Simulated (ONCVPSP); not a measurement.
**Pseudopotential generation for Am: ONCV, PBE, fully relativistic.**

ONCVPSP 4.0.1 input, shortened (lines: element, Z, core and valence counts, functional; n l f; lmax; l rc ep ncon nbas qcut; lloc lpopt rc5 dvloc0; l nproj debl; icmod fcfact rcfact), PBE, fully relativistic:

```
  Am 95.00   13    5        4      upf
    1    0    2.00
    2    0    2.00
    2    1    6.00
    3    0    2.00
    3    1    6.00
    3    2   10.00
    4    0    2.00
    4    1    6.00
    4    2   10.00
    4    3   14.00
    5    0    2.00
    5    1    6.00
    5    2   10.00
    5    3    6.00
    6    0    2.00
    6    1    6.00
    6    2    1.00
    7    0    2.00
    3
    0    2.50    0.00    3    6    4.40
    1    1.85    0.00    4    8    4.60
    2    4.00    0.00    4    9    4.50
    3    1.15    0.00    5    9    9.30
    4    1    1.15    0.00
    0    2    2.50
    1    2    1.10
    2    2    0.30
    3    2    1.60
    3    1.75    1.75
```

Open shells are filled in proportion to 2j + 1.

All-electron outer shells of the reference configuration (PBE, scalar-relativistic, ld1.x):

| shell | level (eV) | outermost node (bohr) | outermost maximum (bohr) |
| --- | --- | --- | --- |
| 5d | -115.66 | 0.41 | 0.75 |
| 6s | -54.03 | 0.73 | 1.26 |
| 6p | -25.33 | 0.83 | 1.50 |
| 5f | -5.99 | 0.41 | 0.95 |
| 7s | -4.45 | 1.64 | 3.31 |
| 6d | -2.10 | 1.00 | 2.27 |

Task: Does the generator finish with these settings?

Result: Yes, a potential is produced and its reference levels are reproduced.

Task: Estimate the cutoffs (Ha) at which the residual kinetic energy of the hardest occupied pseudo-wave falls to 1 and 0.1 mHa per electron.

Result: 221 Ha and 254 Ha.

Task: What does a ghost test show?

Result: Ghosts flagged at negative energy: s at -69.3 eV, d3/2 at -97.1 eV; GHOST(+) flagged for p3/2 at 53.4 eV, p1/2 at 99.0 eV, d5/2 at 122.9 eV. A true bound ghost makes a file unfit for plane-wave use.

Task: Which valence shell sets the plane-wave cutoff?

Result: 5f: 221 Ha for 1 mHa per electron, against 29 Ha for 6p.

Task: Tests: 5f7 6s2 6p6 6d0 7s2; 5f7 6s2 6p6 6d0 7s1; 5f7 6s2 6p6 6d0 7s0; 5f6 6s2 6p6 6d1 7s1. Which has the largest error in its energy relative to the reference configuration, and how large is it?

Result: 5f7 6s2 6p6 6d0 7s2, with -52 meV (all-electron minus pseudo) on -2.44 eV.

The ONCVPSP run behind this took 11 s on one thread (processor not recorded).
